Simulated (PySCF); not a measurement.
**Finite-field polarisability of F⁺ (fluorine, charge +1)**

[He] 2s2 2p4, high-spin 3P determinant. All numbers are calculated (PySCF 2.14, the non-relativistic Hamiltonian (point nucleus), in aug-cc-pwCVTZ). Frozen: 1s2. Energy changes in a uniform field (μhartree):

```tsv
axis	F (au)	HF	MP2	CCSD	CCSD(T)
x	0.011	-109.019	-111.076	-110.972	-111.292
x	0.022	-436.116	-444.352	-443.938	-445.219
y	0.011	-95.782	-100.190	-100.751	-101.234
y	0.022	-383.251	-400.907	-403.154	-405.090
```

By symmetry the remaining axis equals x.

**Question.** Derive α along x at CCSD(T) from the two fields.

**Answer.** With ΔE = −αF²/2 − γF⁴/24, α = −(16 ΔE(F) − ΔE(2F))/(6F²) = 1.839 bohr³.

**Question.** And the mean polarisability at each level?

**Answer.** The components xx, yy, zz at CCSD(T) are 1.839, 1.673, 1.839, the third axis being equal by symmetry to one of the two computed. Means: HF 1.729, MP2 1.776, CCSD 1.778, CCSD(T) 1.784 bohr³.
